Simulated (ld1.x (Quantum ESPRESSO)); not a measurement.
Logarithmic derivatives: B (Z = 5), TM

ld1.x (Quantum ESPRESSO) 7.5 input, shortened:

```
&input
   title='B', zed=5., rel=1, dft='REVPBE', iswitch=3,
   config='[He] 2s1 2p2 3d-2'
 /
 &inputp
   pseudotype=2, tm=.true., lloc=0,
   nlcc=.true., rcore=1.10
 /
3
2P  2  1   2.00   0.00  3.75  3.75  0.0
3D  3  2  -2.00   0.40  3.05  3.05  0.0
2S  1  0   1.00   0.00  1.55  1.55  0.0
 &test
   configts(1)='2s1 2p2'
 /
```

The phase is arctan(r·u′/u) with u = r·R(r), unwrapped; energies in Ry, scanned from -3 to 5 Ry. A pole is an energy at which the radial function vanishes at the test radius. The pseudo phase is shifted by a multiple of π to meet the all-electron one at the reference energy, and phase errors are pseudo minus all-electron; the curves can meet again beyond the range given. Levels narrower than the energy grid can be missing from the lists of poles.

Question: For each channel, where are the poles, and over which energies does the pseudopotential scatter like the atom?

Answer:

| channel | radius (bohr) | reference energy (Ry) | poles, all-electron | poles, pseudo | unbroken range about the reference energy with phases within 0.05 rad | phase error 1 Ry above the reference energy (rad) |
| --- | --- | --- | --- | --- | --- | --- |
| s | 4.04 | -0.73 | -0.67, 1.59 | -0.67, 1.57, 4.96 | below 2.8 | -0.007 |
| p | 4.04 | -0.30 | -0.19, 1.72, 4.90 | -0.19, 2.04 | below 0.4 | +0.392 |
| d | 4.04 | 0.40 | 1.22, 3.80 | 1.22, 3.90 | below 2.2 | +0.001 |

Phases in the d channel:

```tsv
E (Ry)	all-electron	pseudo
-3.00	1.432	1.432
-2.52	1.421	1.421
-2.04	1.405	1.405
-1.56	1.384	1.384
-1.08	1.352	1.352
-0.60	1.297	1.297
-0.12	1.167	1.168
0.36	0.444	0.444
0.84	-1.338	-1.338
1.32	-1.609	-1.609
1.80	-1.799	-1.794
2.28	-2.760	-2.652
2.76	-4.436	-4.410
3.24	-4.624	-4.613
3.72	-4.702	-4.691
4.20	-4.760	-4.746
4.68	-4.832	-4.804
```

Timing: the calculation behind this took 0.96 s of wall time on one thread (processor not recorded).
